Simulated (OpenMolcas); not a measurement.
At⁴⁺: the spin-orbit constant, worked from levels

```yaml
Program: OpenMolcas
Basis: ANO-R2 [8s7p5d3f1g]
Scalar_Hamiltonian: X2C, finite nucleus
Active_space: 3 electrons in 9 orbitals (RAS2 6s 6p; RAS3 6d, at most 2 electrons)
State_averaging: 2S+1 = 4 odd, 1 root; 2S+1 = 2 odd, 11 roots; 2S+1 = 4 even, 3 roots; 2S+1 = 2 even, 9 roots
Spin-orbit_coupling: RASSI with atomic mean-field integrals over the reference wave functions, term energies averaged over their components
```

Methods: RASSCF; MS-RASPT2, IPEA 0.25 Eh, imaginary shift 0.1 Eh (closed shells correlated: 5d).

**The spin-orbit constant.** For the Hund term ²P° of p1, E(J) = (A/2) J(J+1) + constant and ζ = 2S·A = A. From J = 1/2 to J = 3/2 the energy changes by 1.5 A.

```tsv
Source	E(3/2) - E(1/2)	A	ζ
RASSCF	30680.1	20453.4	20453
MS-RASPT2	30794.5	20529.7	20530
```

All in cm-1. Both methods take the spin-orbit matrix elements from the reference wave functions, so the second can move ζ only through the term energies and any multistate remixing.

The run also gave levels led by 6s 6p 6d, which use shells meant for correlation; these and all levels above them are left out. Spin-orbit splittings of 6p shells tend to come out small when the coupling is added on scalar orbitals. Only configurations of the active space appear.

° marks odd parity.

Timing: of two timed runs behind this, the shorter needed 10 s of wall time and the longer 16 s, on one thread (processor not recorded).
